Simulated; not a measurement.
All-electron atom: Np XII in [Hg] 6p2.

All-electron calculation, scalar-relativistic Kohn-Sham, PBE, spin-polarised, spherical densities, finite nucleus; open shells are filled with parallel spins first (spin-orbit coupling, left out, can overturn this in heavy ions); Fermi nuclear charge, rms radius 5.7436 fm. Program: a radial shooting solver on a logarithmic mesh with Libxc functionals.

Energy parts (eV):
part                       energy
total                  -781484.80
kinetic                 922119.11
electron-nucleus      -1966754.90
Hartree                 276065.64
exchange-correlation    -12914.66

Orbitals (lengths in bohr, moments of r in powers of bohr; r(90%) holds 90 % of the orbital's charge):
| orbital | occ. | eigenvalue (eV) | <r^4> | r(90%) |
|---|---|---|---|---|
| 1s up | 1 | -119197.1 | 1.850e-07 | 0.0249 |
| 1s down | 1 | -119196.9 | 1.850e-07 | 0.0249 |
| 2s up | 1 | -22523.43 | 0.00002521 | 0.0882 |
| 2s down | 1 | -22523.36 | 0.00002521 | 0.0882 |
| 2p up | 3 | -18685.50 | 0.00002317 | 0.0862 |
| 2p down | 3 | -18685.39 | 0.00002317 | 0.0862 |
| 3s up | 1 | -5838.140 | 0.0008879 | 0.214 |
| 3s down | 1 | -5838.054 | 0.0008879 | 0.214 |
| 3p up | 3 | -4774.888 | 0.001066 | 0.224 |
| 3p down | 3 | -4774.792 | 0.001066 | 0.224 |
| 3d up | 5 | -3864.389 | 0.0008244 | 0.211 |
| 3d down | 5 | -3864.297 | 0.0008244 | 0.211 |
| 4s up | 1 | -1625.631 | 0.01781 | 0.450 |
| 4s down | 1 | -1625.492 | 0.01781 | 0.450 |
| 4p up | 3 | -1277.999 | 0.02482 | 0.490 |
| 4p down | 3 | -1277.854 | 0.02481 | 0.489 |
| 4d up | 5 | -932.4419 | 0.03104 | 0.520 |
| 4d down | 5 | -932.2823 | 0.03103 | 0.520 |
| 4f up | 7 | -568.4236 | 0.03487 | 0.536 |
| 4f down | 7 | -568.2587 | 0.03484 | 0.536 |
| 5s up | 1 | -493.5150 | 0.3078 | 0.914 |
| 5s down | 1 | -493.1500 | 0.3073 | 0.914 |
| 5p up | 3 | -383.9831 | 0.4931 | 1.03 |
| 5p down | 3 | -383.5942 | 0.4901 | 1.03 |
| 5d up | 5 | -268.5456 | 0.9003 | 1.20 |
| 5d down | 5 | -267.9331 | 0.8852 | 1.20 |
| 6s up | 1 | -197.7367 | 4.548 | 1.79 |
| 6s down | 1 | -195.2919 | 4.515 | 1.79 |
| 6p up | 2 | -163.0901 | 7.513 | 2.03 |
| 6p down | 0 | -160.3966 | 7.559 | 2.03 |

The highest occupied level is 6p up at -163.09 eV. The density falls to 0.001 e/bohr^3 at r = 2.66 bohr. The electron density at the nucleus is 7.468e+06 e/bohr^3 (large components only). For comparison, the ionisation energy in NIST's Atomic Spectra Database is 179 eV (theoretical). In exact Kohn-Sham theory the highest level is minus the ionisation energy; the functional's error, spin-orbit coupling or QED terms that a run lacks, the filling of open shells and the uncertainty of a tabulated value can all part the two.

The run behind this took 0.25 s of wall time on one thread (processor not recorded).
